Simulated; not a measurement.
All-electron atom: Er II in [Xe] 4f12 6s1 (the NIST ground configuration).

Calculated with a radial shooting solver on a logarithmic mesh with Libxc functionals: Dirac Kohn-Sham, PBEsol, spin-unpolarised, spherical densities, point nucleus; open shells are shared between the two j in proportion to 2j + 1.

Energy parts (eV):
| part | energy |
|---|---|
| total | -356340.80 |
| kinetic | 393360.92 |
| electron-nucleus | -881471.14 |
| Hartree | 139249.59 |
| exchange-correlation | -7480.17 |

Orbitals (lengths in bohr, moments of r in powers of bohr; r(max) is where P^2 peaks; r(90%) holds 90 % of the orbital's charge):
\begin{tabular}{lrrrrrr}
orbital & occ. & eigenvalue (eV) & r(90%) & r(max) & <r> & small-component weight \\ \hline
1s1/2 & 2 & -57292.89 & 0.0369 & 0.01286 & 0.02037 & 6.48e-02 \\
2s1/2 & 2 & -9625.197 & 0.134 & 0.07343 & 0.08591 & 1.45e-02 \\
2p1/2 & 2 & -9168.319 & 0.118 & 0.05513 & 0.07148 & 1.45e-02 \\
2p3/2 & 4 & -8251.938 & 0.128 & 0.06135 & 0.07876 & 1.33e-02 \\
3s1/2 & 2 & -2161.408 & 0.331 & 0.2075 & 0.2250 & 4.66e-03 \\
3p1/2 & 2 & -1960.990 & 0.323 & 0.1950 & 0.2147 & 4.60e-03 \\
3p3/2 & 4 & -1768.548 & 0.342 & 0.2080 & 0.2284 & 4.26e-03 \\
3d3/2 & 4 & -1425.749 & 0.314 & 0.1642 & 0.2013 & 4.15e-03 \\
3d5/2 & 6 & -1383.680 & 0.319 & 0.1678 & 0.2055 & 4.05e-03 \\
4s1/2 & 2 & -431.3320 & 0.731 & 0.4743 & 0.5082 & 1.50e-03 \\
4p1/2 & 2 & -351.2876 & 0.753 & 0.4765 & 0.5172 & 1.42e-03 \\
4p3/2 & 4 & -307.9132 & 0.799 & 0.5043 & 0.5488 & 1.29e-03 \\
4d3/2 & 4 & -176.2044 & 0.869 & 0.5069 & 0.5775 & 1.11e-03 \\
4d5/2 & 6 & -168.3242 & 0.886 & 0.5159 & 0.5888 & 1.07e-03 \\
4f5/2 & 5.14286 & -10.3728 & 1.43 & 0.5064 & 0.8156 & 6.39e-04 \\
4f7/2 & 6.85714 & -9.2881 & 1.48 & 0.5119 & 0.8370 & 6.21e-04 \\
5s1/2 & 2 & -58.4710 & 1.81 & 1.114 & 1.254 & 3.02e-04 \\
5p1/2 & 2 & -36.9015 & 2.09 & 1.217 & 1.417 & 2.35e-04 \\
5p3/2 & 4 & -31.5197 & 2.26 & 1.305 & 1.529 & 2.02e-04 \\
5d3/2 & 0 & -6.8542 & 4.44 & 1.939 & 2.730 & 6.38e-05 \\
5d5/2 & 0 & -6.5734 & 4.59 & 2.006 & 2.825 & 5.93e-05 \\
6s1/2 & 1 & -9.0465 & 5.28 & 3.151 & 3.618 & 3.63e-05 \\
6p1/2 & 0 & -5.7434 & 6.66 & 3.929 & 4.539 & 2.29e-05 \\
6p3/2 & 0 & -5.3170 & 7.04 & 4.182 & 4.815 & 2.08e-05 \\
\end{tabular}

The highest occupied level is 6s1/2 at -9.047 eV. Summed over all electrons, <r^2> = 52.50 bohr^2, which gives a Langevin (diamagnetic) susceptibility term of -41.6 x 10^-6 cm^3/mol. The density falls to 0.001 e/bohr^3 at r = 4.38 bohr.

The run behind this needed 0.19 s of wall time on one thread of Arm Neoverse V2. The host was shared with other jobs, which can slow a run.
